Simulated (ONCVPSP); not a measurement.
Building the ONCV potential for Ac (LDA (Perdew-Wang 92), scalar-relativistic).

* Element: Ac (Z = 89)
* Generator: ONCVPSP 4.0.1
* Type: optimised norm-conserving Vanderbilt (ONCV)
* Functional: LDA (Perdew-Wang 92)
* Relativity: scalar-relativistic
* Frozen core: [Xe] 4f14 5d10
* Valence charge: 11
* Reference configuration: 6s2 6p6 6d1 (charge +2)
* Partial waves: 6s: rc 1.85 bohr, ncon 3, nbas 6, qcut 4.3 1/bohr, 2 projectors, debl 2.3 Ha; 6p: rc 2.80 bohr, ncon 3, nbas 7, qcut 4.7 1/bohr, 1 projector; 6d: rc 4.00 bohr, ncon 4, nbas 9, qcut 3.6 1/bohr, 2 projectors, debl 0.7 Ha; f scattering state at 0.05 Ha: rc 4.05 bohr, ncon 4, nbas 7, qcut 2.8 1/bohr, 2 projectors, debl 2.5 Ha
* Local potential: polynomial inside 1.60 bohr (lpopt 1, dvloc0 2 Ha)
* Core correction: Teter function, fcfact 4.75, rcfact 1

In the f channel the program set the typed energies aside and used -0.455, 2.045 Ha.

Poles of the logarithmic derivatives, all-electron (AE) and pseudo (PS). s: poles at -0.5 (AE) and -0.5, 2.8 (PS) Ha. p: poles at -1.0, 2.4 (AE) and -1.0, 0.7, 3.5 (PS) Ha. d: poles at -0.4, 1.1, 3.5 (AE) and -0.4, 1.1, 3.0, 4.7 (PS) Ha. f: poles at -0.4, 0.6, 2.3, 4.7 (AE) and -0.4, 1.8, 2.4 (PS) Ha. Test radii: s 1.87, p 2.85, d 4.06, f 4.10 bohr.

* Cutoffs needed: 14 Ha and 34 Ha (the cutoffs (Ha) at which the residual kinetic energy of the hardest occupied pseudo-wave falls to 1 and 0.1 mHa per electron)
* Ghost test: no bound ghost flagged; GHOST(+) flagged for f at 52.5 eV, s at 74.8 eV
* Largest excitation error: +107 meV (all-electron minus pseudo) for 6s2 6p6 6d1 7s1 7p1, out of 4 test configurations
* rms error of d²Exc/dni dnj: 6.40 mHa without and 4.17 mHa with the model core

Run time: the ONCVPSP run behind this took 6.8 s on one thread (processor not recorded).
